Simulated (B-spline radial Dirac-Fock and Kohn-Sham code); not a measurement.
Binding energies of Lr

System: atomic lawrencium, configuration [Rn] 5f12 6d2 7s2 7p1 (an excited configuration); nuclear rms radius 5.9465 fm (A = 266).

Input file task.json (cfg lists n, l and occupation; rrms is the nuclear radius in fm):

```json
{"items": [{
  "Z": 103,
  "q": 0,
  "cfg": [[1, 0, 2], [2, 0, 2], [2, 1, 6], [3, 0, 2], [3, 1, 6], [3, 2, 10], [4, 0, 2], [4, 1, 6], [4, 2, 10], [4, 3, 14], [5, 0, 2], [5, 1, 6], [5, 2, 10], [5, 3, 12], [6, 0, 2], [6, 1, 6], [6, 2, 2], [7, 0, 2], [7, 1, 1]],
  "A": 266,
  "rrms": 5.9465,
  "do": ["binding"]
}]}
```

Run with: `python xray_run.py task.json out`

Method: ΔSCF Dirac-Fock with Breit, self-energy and vacuum polarisation, finite nucleus, configuration average. Computed with a B-spline atomic structure program. Electron correlation is not included. Energies are counted from the vacuum level. Subshells whose hole state is unreliable or did not converge are left out.

All terms are in eV, carry their sign (relaxation lowers the binding energy) and add up to the binding energy; ⟨r⟩ is the mean radius of the orbital in the initial state.

| subshell | −ε (Koopmans) | relaxation | Breit | QED | binding energy | ⟨r⟩ (bohr) |
| --- | --- | --- | --- | --- | --- | --- |
| K (1s) | 154202.2 | -119.88 | -718.63 | -385.75 | 152977.9 | 0.011 |
| L1 (2s) | 30350.7 | -72.70 | -95.11 | -69.02 | 30113.8 | 0.047 |
| L2 (2p1/2) | 29371.7 | -79.58 | -158.03 | -9.81 | 29124.3 | 0.037 |
| L3 (2p3/2) | 22535.8 | -70.65 | -75.59 | -9.90 | 22379.7 | 0.049 |
| M1 (3s) | 8036.5 | -43.18 | -19.80 | -16.06 | 7957.4 | 0.123 |
| M2 (3p1/2) | 7585.3 | -45.17 | -33.13 | -2.78 | 7504.2 | 0.115 |
| M3 (3p3/2) | 5950.9 | -40.24 | -14.81 | -2.81 | 5893.1 | 0.136 |
| M4 (3d3/2) | 5258.4 | -44.47 | -13.96 | 1.00 | 5201.0 | 0.117 |
| M5 (3d5/2) | 4954.1 | -42.96 | -9.28 | 0.29 | 4902.1 | 0.123 |
| N1 (4s) | 2239.8 | -22.64 | -4.88 | -4.44 | 2207.8 | 0.265 |
| N2 (4p1/2) | 2027.3 | -22.99 | -8.28 | -0.66 | 1995.4 | 0.262 |
| N3 (4p3/2) | 1572.8 | -20.37 | -3.13 | -0.70 | 1548.6 | 0.301 |
| N4 (4d3/2) | 1240.8 | -20.93 | -2.56 | 0.31 | 1217.6 | 0.294 |
| N5 (4d5/2) | 1161.2 | -20.21 | -1.38 | 0.13 | 1139.7 | 0.305 |
| O1 (5s) | 555.3 | -11.01 | -1.18 | -1.19 | 541.9 | 0.539 |
| O2 (5p1/2) | 463.9 | -10.72 | -1.98 | -0.14 | 451.0 | 0.554 |
| O3 (5p3/2) | 344.0 | -9.15 | -0.59 | -0.15 | 334.1 | 0.633 |
| O4 (5d3/2) | 208.3 | -8.35 | -0.36 | 0.10 | 199.7 | 0.687 |
| O5 (5d5/2) | 190.1 | -7.91 | -0.10 | 0.06 | 182.1 | 0.714 |
| O6,7 (5f) | 34.85 | -5.78 | 0.17 | 0.07 | 29.30 | 0.942 |
| P1 (6s) | 95.71 | -3.72 | -0.21 | -0.25 | 91.53 | 1.165 |
| P2 (6p1/2) | 64.17 | -3.42 | -0.33 | -0.01 | 60.42 | 1.271 |
| P3 (6p3/2) | 41.87 | -2.55 | -0.05 | -0.01 | 39.26 | 1.521 |
| P4,5 (6d) | 9.30 | -1.23 | 0.01 | 0.02 | 8.11 | 2.393 |
| Q1 (7s) | 9.69 | -0.53 | -0.01 | -0.02 | 9.12 | 3.223 |
| Q2,3 (7p) | 4.21 | -0.12 | -0.01 | 0.00 | 4.08 | 5.206 |

For the deepest level, K (1s), the Breit terms make up -0.470 % of the binding energy, QED -0.252 % and orbital relaxation -0.078 %.

Spin-orbit splittings: 2p 6744.7 eV, 3p 1611.1 eV, 3d 298.8 eV, 4p 446.8 eV, 4d 77.90 eV, 5p 116.9 eV, 5d 17.52 eV.
